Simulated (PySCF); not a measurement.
## [Eu(Cp)2]+ at several levels of theory

Computed with PySCF 2.14.0 (density fitting, no spin-orbit coupling) at the geometry relaxed with PBE0:

```xyz
21
[Eu(Cp)2]+ (singlet in the valence; each metal's 4f electrons, 6 of them, lie in its core potential, out of spins and levels; a saddle point, relaxed within its symmetry)
Eu    0.0000    0.0000    0.0000
C     0.0000    1.2073    2.3779
C    -1.1482    0.3731    2.3779
C    -0.7096   -0.9767    2.3779
C     0.7096   -0.9767    2.3779
C     1.1482    0.3731    2.3779
H     0.0000    2.2980    2.4354
H    -2.1855    0.7101    2.4354
H    -1.3507   -1.8591    2.4354
H     1.3507   -1.8591    2.4354
H     2.1855    0.7101    2.4354
C     0.0000   -1.2073   -2.3779
C    -1.1482   -0.3731   -2.3779
C    -0.7096    0.9767   -2.3779
C     0.7096    0.9767   -2.3779
C     1.1482   -0.3731   -2.3779
H     0.0000   -2.2980   -2.4354
H    -2.1855   -0.7101   -2.4354
H    -1.3507    1.8591   -2.4354
H     1.3507    1.8591   -2.4354
H     2.1855   -0.7101   -2.4354
```

```json
{"level": "PBE0", "basis": "Eu lcecp-1-SVP with ECP52, C def2-SVP, H def2-SVP", "state": "singlet", "HOMO (eV)": "-10.82", "gap (eV)": "4.48", "charge on Eu1 (e)": "1.16", "population of f-type functions on Eu1 (polarisation alone where 4f lies in the core)": "0.05", "dipole about the centre of mass (D)": "0.00", "largest force component (eV/Å)": "0.00"}
{"level": "revPBE", "basis": "the same", "state": "singlet", "HOMO (eV)": "-9.79", "gap (eV)": "2.71", "charge on Eu1 (e)": "1.02", "population of f-type functions on Eu1 (polarisation alone where 4f lies in the core)": "0.05", "dipole about the centre of mass (D)": "0.00", "largest force component (eV/Å)": "0.49"}
{"level": "PBE0", "basis": "Eu lcecp-1-TZVP with ECP52, C def2-TZVP, H def2-TZVP", "state": "singlet", "HOMO (eV)": "-10.71", "gap (eV)": "4.47", "charge on Eu1 (e)": "1.32", "population of f-type functions on Eu1 (polarisation alone where 4f lies in the core)": "0.06", "dipole about the centre of mass (D)": "0.00", "largest force component (eV/Å)": "0.34"}
```

In the lcecp rows the 4f levels are missing from HOMO and gap, and the state counts the valence alone.

Charges are Mulliken's, which hang on the basis. The relaxation used the grid (50, 194), these runs (75, 302) or, all-electron (x2c bases, spin-free X2C Hamiltonian), (99, 590).

(1) A further run in the first row's basis gives HOMO (eV) -11.95, gap (eV) 6.61, charge on Eu1 (e) 1.04, population of f-type functions on Eu1 (polarisation alone where 4f lies in the core) 0.06, dipole about the centre of mass (D) 0.00, largest force component (eV/Å) 0.04. Which level was it?
A. PBE
B. CAM-B3LYP
C. B3LYP

An lcecp potential fixes the number of 4f electrons, so in runs with it no electron can move into or out of that shell.

Results:

(1) B. The others give HOMO -9.85 eV (PBE); -10.56 eV (B3LYP).

Time and hardware: 6 timed runs behind this (inputs of 21 atoms) took 20 to 96 s of wall time each (median 32 s), on 4 threads of Arm Neoverse V1. The hosts were shared with other jobs.
